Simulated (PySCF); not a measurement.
C3H12AlAs.
Cartesian coordinates in Å at the PBE0-D3(BJ)/def2-SVP level; atoms count from 1:
```xyz
17
C3H12AlAs angstrom
C     -1.5545   -0.8344    0.5091
C     -1.7180    0.6620    0.2884
C     -0.5590    1.3034   -0.4766
Al     1.2536    1.2034    0.3296
As     2.0576   -1.1987   -0.4204
H     -2.4351   -1.2774    1.0003
H     -1.4104   -1.3671   -0.4471
H     -0.6838   -1.0511    1.1514
H     -1.8287    1.1529    1.2712
H     -2.6728    0.8394   -0.2398
H     -0.5159    0.8976   -1.5062
H     -0.7595    2.3826   -0.6187
H      1.4218    0.9636    1.9084
H      2.4507    1.9386   -0.4489
H      1.9318   -1.5759   -1.8793
H      3.5192   -1.5505   -0.2634
H      1.4874   -2.4760    0.1517
```

Method used: TDDFT wB97X-D/def2-SVPD, vertical, gas phase, core orbitals frozen in the response in PySCF. Relativistic effects, spin–orbit coupling among them, are left out although an element past zinc is present.

Q: What does the calculation give for the low-lying excited states?

A: 

```json
{"state": "S1", "E (eV)": "6.21", "E (hartree)": "0.2283", "f": "0.018", "main configurations (H = HOMO, L = LUMO)": "H→L (67%), H→L+3 (14%)"}
{"state": "S2", "E (eV)": "6.58", "E (hartree)": "0.2418", "f": "0.0069", "main configurations (H = HOMO, L = LUMO)": "H-1→L (44%), H→L+2 (35%)"}
{"state": "S3", "E (eV)": "6.63", "E (hartree)": "0.2436", "f": "0.047", "main configurations (H = HOMO, L = LUMO)": "H→L+1 (81%)"}
{"state": "S4", "E (eV)": "6.66", "E (hartree)": "0.2447", "f": "0.0052", "main configurations (H = HOMO, L = LUMO)": "H→L+2 (57%), H-1→L (28%)"}
{"state": "S5", "E (eV)": "7.04", "E (hartree)": "0.2587", "f": "0.021", "main configurations (H = HOMO, L = LUMO)": "H→L+3 (58%), H→L (20%)"}
{"state": "S6", "E (eV)": "7.06", "E (hartree)": "0.2596", "f": "0.0057", "main configurations (H = HOMO, L = LUMO)": "H-1→L+2 (58%), H-1→L+1 (13%), H-2→L (9%)"}
{"state": "S7", "E (eV)": "7.21", "E (hartree)": "0.2649", "f": "0.0048", "main configurations (H = HOMO, L = LUMO)": "H-1→L+1 (47%), H-2→L (18%), H-1→L+2 (11%)"}
{"state": "S8", "E (eV)": "7.31", "E (hartree)": "0.2686", "f": "0.058", "main configurations (H = HOMO, L = LUMO)": "H-2→L+1 (45%), H-2→L (14%), H-1→L+2 (14%)"}
{"state": "S9", "E (eV)": "7.37", "E (hartree)": "0.2709", "f": "0.016", "main configurations (H = HOMO, L = LUMO)": "H-2→L+2 (74%)"}
{"state": "S10", "E (eV)": "7.52", "E (hartree)": "0.2762", "f": "0.155", "main configurations (H = HOMO, L = LUMO)": "H-1→L+3 (61%), H-1→L (10%), H-1→L+1 (8%)"}
```

Triplets, Tamm–Dancoff:

```
state  E (eV)  λ (nm)   main configurations (H = HOMO, L = LUMO)
   T1    5.99   207.0        H→L (57%), H→L+1 (14%), H→L+3 (11%)
   T2    6.25   198.4    H→L+1 (32%), H-1→L (17%), H-2→L+1 (11%)
   T3    6.26   198.0    H-1→L (34%), H→L+1 (19%), H-2→L+2 (16%)
   T4    6.45   192.3  H-2→L+2 (28%), H-2→L+1 (22%), H-2→L (17%)
```

The lowest singlet lies at 6.21 eV (200 nm, ultraviolet) and is weak; its leading configuration is HOMO→LUMO (67%). The strongest level in the table is S10 at 7.52 eV (165 nm, f = 0.155). It is the last of those listed, so stronger ones may follow. Löwdin shares by element: HOMO carbon 49% or more, aluminium 20%, hydrogen 6% or more (atoms not listed hold the other 25%); LUMO arsenic 33%, hydrogen 29% or more, aluminium 17% (atoms not listed hold the other 21%). Orbital energies (eV): HOMO-3 -11.01, HOMO-2 -10.22, HOMO-1 -9.55, HOMO -8.88, LUMO 1.29, LUMO+1 1.53, LUMO+2 1.55. The oscillator strengths of these states sum to 0.338; summed over the whole spectrum of an exact calculation they would give the number of electrons, 76 (Thomas–Reiche–Kuhn). The listed states span 1.30 eV. The vertical ionisation energy (ΔSCF) is 8.99 eV, 1.47 eV above S10. The window holds the lowest 10 singlets.

One conformer stands for the species.

Cost: the TDDFT wB97X-D/def2-SVPD run behind this (17 atoms in its input) took 2.6 min on one thread of Arm Neoverse V2, with a peak memory of 0.99 GiB. The host was shared, so the time is rough.
